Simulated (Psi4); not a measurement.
C$_{4}$H$_{3}$S (SMILES [c-]1ccsc1), charge -1, singlet, at a GFN2-xTB geometry (a gas-phase anion, which may not be bound at this level).

Here is a job for Psi4.
```
memory 2 GB

molecule {
-1 1
  S    -0.00537468   -0.04815724    1.21841919
  C     0.01986202    1.30772605   -0.16320033
  C    -0.01696070   -1.17565525   -0.08708173
  C     0.01720962    0.81295480   -1.37105401
  C    -0.00405720   -0.62093181   -1.32562868
  H     0.03299419    2.30566269    0.24093354
  H    -0.03341327   -2.22952851    0.16092592
  H    -0.00990838   -1.25018105   -2.21477794
}

set basis 6-311g**

energy('mp2')
print_variables()
```

Q: Give the total energy at the level MP2/6-311G** (Psi4).

A: -551.5744 Eh

Q: Predict the nuclear repulsion energy at this geometry (it doesn't depend on the method or basis).

A: 188.7204 Eh

A gas-phase anion may not be bound at this level; its electronic energy then depends on the basis.
